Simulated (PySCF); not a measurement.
Isomers of C4H8O4Si, one GFN2-xTB conformer each. Single-point energies are computed at PBE0/pcSseg-1 (PySCF, gas phase, no added dispersion term), electronic only.

Question: Rank them by PBE0/pcSseg-1 energy, lowest first (kcal/mol).
A. `[CH3:1][CH2:2][O:3][C:4](=[O:5])[C:6](=[O:7])[O:8][SiH3:9]` with C1–C2–O3–C4 -83°, C2–O3–C4–O5 -1°, O3–C4–C6–O7 7°, C4–C6–O8–Si9 -178°
B. `[CH3:1][O:2][C:3](=[O:4])[SiH2:5][O:6][C:7]([CH3:8])=[O:9]` with C1–O2–C3–O4 0°, O2–C3–Si5–O6 -12°, C3–Si5–O6–C7 174°, Si5–O6–C7–C8 179°

Answer: B (0.0), A (9.3).

As drawn, the lower has an Si–C bond, which the higher lacks. GFN2-xTB itself gives, in the same order: 2.0, 0.0. GFN2-xTB puts CCOC(=O)C(=O)O[SiH3] lowest instead.

Question: Which frontier levels, dipoles and rotational constants go with these structures?

Answer: 
```csv
SMILES,"HOMO (eV, PBE0/pcSseg-1)",LUMO (eV),dipole (D),"A, B, C (MHz)"
COC(=O)[SiH2]OC(C)=O,-7.87,-0.65,3.44,"2903, 709.9, 581.1"
CCOC(=O)C(=O)O[SiH3],-7.93,-1.71,0.54,"4120, 622.2, 574.6"
```

Of two timed runs behind this (PBE0/pcSseg-1 NMR shielding; inputs of 17 atoms), the shorter took 57 s of wall time and the longer 2.2 min, on one thread of Arm Neoverse N1 (where recorded). Some hosts were shared with other jobs, which can slow a run.
